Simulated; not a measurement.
Z-matrix (Å, degrees):
```
N
H 1 1.0098
B 1 1.3619 2 119.59
C 3 1.3879 2 155.45 1 -179.86
H 4 1.0829 3 122.43 2 -89.96
H 4 1.0829 5 115.26 3 -179.70
C 1 1.4624 2 114.26 3 -179.98
H 7 1.0876 1 108.90 2 179.93
H 7 1.0920 8 108.63 1 120.94
H 7 1.0920 8 108.63 9 118.12
```
Charge +1, spin multiplicity 2.

All values below come from an electronic-structure code with frozen-core CCSD(T)/cc-pVTZ // B3LYP-D3(BJ)/def2-TZVP. The geometry is that of the parent before the electron was removed.

HF energy: -158.15541 Ha
MP2 correlation energy: -0.58917 Ha

Estimate the CCSD correlation energy, the (T) correction, the total energy and the T1 diagnostic.


```json
{
  "CCSD correlation energy": "-0.62949 Ha",
  "(T) correction": "-0.02417 Ha",
  "CCSD(T) total energy": "-158.80908 Ha",
  "T1 diagnostic": "0.013"
}
```
